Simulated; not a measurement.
Results of a calculation; reference values are marked as such.
Charge is removed step by step from the 7s down level of U, starting from [Rn] 5f3 6d1 7s(up 1, down 1). Code: a radial shooting solver on a logarithmic mesh with Libxc functionals. Model: scalar-relativistic Kohn-Sham, LDA (Slater exchange, Perdew-Wang correlation), spin-polarised, spherical densities, finite nucleus; open shells are filled with parallel spins first (spin-orbit coupling, left out, can overturn this in heavy ions); Fermi nuclear charge, rms radius 5.8571 fm.

removed (e) = 0: E - E(0) (eV) 0.000; eigenvalue (eV) -4.048; E minus straight line (eV) 0.000
removed (e) = 0.125: E - E(0) (eV) 0.541; eigenvalue (eV) -4.613; E minus straight line (eV) -0.254
removed (e) = 0.25: E - E(0) (eV) 1.153; eigenvalue (eV) -5.187; E minus straight line (eV) -0.436
removed (e) = 0.375: E - E(0) (eV) 1.837; eigenvalue (eV) -5.767; E minus straight line (eV) -0.547
removed (e) = 0.5: E - E(0) (eV) 2.595; eigenvalue (eV) -6.352; E minus straight line (eV) -0.584
removed (e) = 0.625: E - E(0) (eV) 3.425; eigenvalue (eV) -6.940; E minus straight line (eV) -0.548
removed (e) = 0.75: E - E(0) (eV) 4.329; eigenvalue (eV) -7.530; E minus straight line (eV) -0.439
removed (e) = 0.875: E - E(0) (eV) 5.307; eigenvalue (eV) -8.119; E minus straight line (eV) -0.256
removed (e) = 1: E - E(0) (eV) 6.357; eigenvalue (eV) -8.684; E minus straight line (eV) 0.000

Removing the whole electron costs 6.357 eV by Delta-SCF, against 4.048 eV from minus the eigenvalue at the starting occupation. Slater's transition state (half an electron removed) gives 6.352 eV. Integrating minus the eigenvalue over the occupation (Janak's theorem) gives 6.360 eV. In this scalar-relativistic scheme the density is built from large components alone, so the theorem holds only approximately. The mean slope of the eigenvalue, de/dn, is 4.64 eV per electron.

Run times: 9 timed runs behind this took 0.31 to 0.36 s of wall time each (median 0.33 s), on one thread (processor not recorded).
